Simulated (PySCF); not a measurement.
**Substituent effects on chemical shifts**

Parent skeleton `[CH2:1]1[CH2:2][NH:3][SiH2:4][NH:5]1`; one hydrogen on atom 4 is replaced by X. Hydrogens on one atom are averaged.

- coordinates at the PBE0-D3(BJ)/def2-SVP level
- shielding tensors at PBE0/pcSseg-1 (GIAO)
- program: PySCF
- fast rotation and ring inversion assumed for equivalent nuclei, no solvent model, single conformer, no relativistic terms

Chemical shifts δ = σref − σ; 13C (184.41 ppm), 29Si (351.99 ppm), 1H (31.27 ppm) vs TMS; 15N (265.67 ppm) against NH3, all at this level.

Parent (X = H): C1/C2 46.9, N3/N5 18.7, Si4 -23.8, H(C1)/H(C2) 3.13, H(Si4) 5.22 ppm. Effects are Δδ = δ(X) − δ(H), positive for deshielding.

Known members:
| X | C1/C2 | N3/N5 | Si4 | H(C1)/H(C2) | H(Si4) |
| --- | --- | --- | --- | --- | --- |
| cPent | +0.1 | +10.4 | +25.8 | +0.01 | -0.39 |

Four more derivatives gave (Δδ, ppm):
```
compound  C1/C2  N3/N5    Si4  H(C1)/H(C2)  H(Si4)
       1   -0.7  +17.7   -0.8        -0.02   -0.42
       2   +0.2   +7.2  -13.4        +0.18   -0.76
       3   +0.1   +6.5   -1.8        +0.14   -0.11
       4   -1.4  +25.1  -11.0        +0.01   -0.33
```

**Question.** Their substituents are BCl2, CHO, NMe2, OSiMe3. Which is which?

**Answer.** 1: X = NMe2 (CN(C)[SiH]1NCCN1); 2: X = CHO (O=C[SiH]1NCCN1); 3: X = BCl2 (ClB(Cl)[SiH]1NCCN1); 4: X = OSiMe3 (C[Si](C)(C)O[SiH]1NCCN1).

Experimental scales use liquid or dissolved standards, which lie at an offset from isolated NH3 (liquid NH3: subtract about 20 ppm).

Time and hardware: 6 timed runs behind this (PBE0/pcSseg-1 NMR shielding; inputs of 13 to 26 atoms) took 10 s to 2 min of wall time each (median 86 s), on one thread of various Arm Neoverse and Intel Xeon processors (where recorded). Some hosts were shared with other jobs, which can slow a run.
